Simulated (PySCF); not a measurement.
Compound: C5H11O2PS.
SMILES with atom numbers: `[O:1]=[P:2]1([CH2:3][OH:4])[CH2:5][CH2:6][S:7][CH2:8][CH2:9]1` (hydrogens: H10, H11 on C3; H12 on O4; H13, H14 on C5; H15, H16 on C6; H17, H18 on C8; H19, H20 on C9)

All values: PBE0/pcSseg-1 (PySCF, non-relativistic), on one gas-phase PBE0-D3(BJ)/def2-SVP geometry that isn't relaxed in the solvent. The solvent is an IEF-PCM continuum (van der Waals radii × 1.2). Only the electrostatic response of the medium enters.

Gas phase at PBE0/pcSseg-1: HOMO -6.81 eV, LUMO 0.76 eV, dipole 2.97 D.

Task: What does the continuum do to the energy, the frontier levels and the dipole at PBE0/pcSseg-1 in chloroform and acetone?

Result: 
```csv
solvent,ε,E(solvent) − E(gas) (kJ/mol),polarisation term (kJ/mol),distortion of the solute (kJ/mol),HOMO (eV),LUMO (eV),dipole (D)
chloroform,4.711,-36.66,-40.81,4.15,-6.71,0.95,3.69
acetone,20.49,-48.90,-56.65,7.75,-6.71,0.98,4.01
```

Polarisation term: ½ Σ q·V over the induced surface charges. Distortion: the rise of the solute's own energy as its density leaves the gas-phase optimum. From chloroform to acetone the lowering changes by a factor 1.33, Onsager's factor (ε − 1)/(2ε + 1) by 1.30 and ε itself by 4.3.

Task: Which radius a makes the point-dipole formula ΔE = −[(ε − 1)/(2ε + 1)]·μ²/a³ give the value in acetone, with the gas-phase dipole?

Result: μ = 1.167 au and |ΔE| = 0.01862 Eh give a = 1.71 Å; the farthest nucleus lies 3.26 Å from the centroid of the nuclei, so such a sphere wouldn't even hold the nuclei. The formula assumes a rigid point dipole at the centre of a sphere.

Task: Which Mulliken charges (PBE0/pcSseg-1) respond most in acetone (means over atoms taken as equivalent)?

Result: 
```
  atoms            environment  gas (e)  solvent (e)  change
     O1      phosphoryl oxygen   -0.648       -0.715  -0.067
     S7         sulfide sulfur   +0.005       -0.053  -0.058
     O4         alcohol oxygen   -0.438       -0.473  -0.035
     P2  phosphoryl phosphorus   +0.804       +0.831  +0.027
H10/H11     methylene hydrogen   +0.137       +0.159  +0.022
H13/H20     methylene hydrogen   +0.156       +0.176  +0.020
```

Task: Which Mayer bond orders change most in acetone?

Result: 
```
  bond  length (Å)    gas  solvent  change
 O1–P2       1.509  1.751    1.678  -0.073
 C3–O4       1.394  0.973    0.950  -0.023
 P2–C5       1.818  0.910    0.932  +0.022
 C9–P2       1.821  0.909    0.926  +0.017
 C6–S7       1.817  1.008    0.992  -0.016
 S7–C8       1.818  1.004    0.991  -0.013
 P2–C3       1.835  0.926    0.939  +0.013
C5–H14       1.103  0.922    0.916  -0.006
```

Task: How do the nuclear quadrupole coupling constants eQVzz/h respond in acetone?

Result: 
```tsv
nucleus	Q (barn)	gas (MHz)	solvent (MHz)	η gas	η solvent
17O at O1	-0.0256	-5.78	-5.69	0.17	0.18
17O at O4	-0.0256	11.71	11.53	0.92	0.90
33S at S7	-0.06781	48.56	46.93	0.60	0.60
```

Run times: 3 timed runs behind this (PBE0/pcSseg-1 NMR shielding; inputs of 20 atoms) needed 76 to 95 s of wall time each, on one thread (processor not recorded).
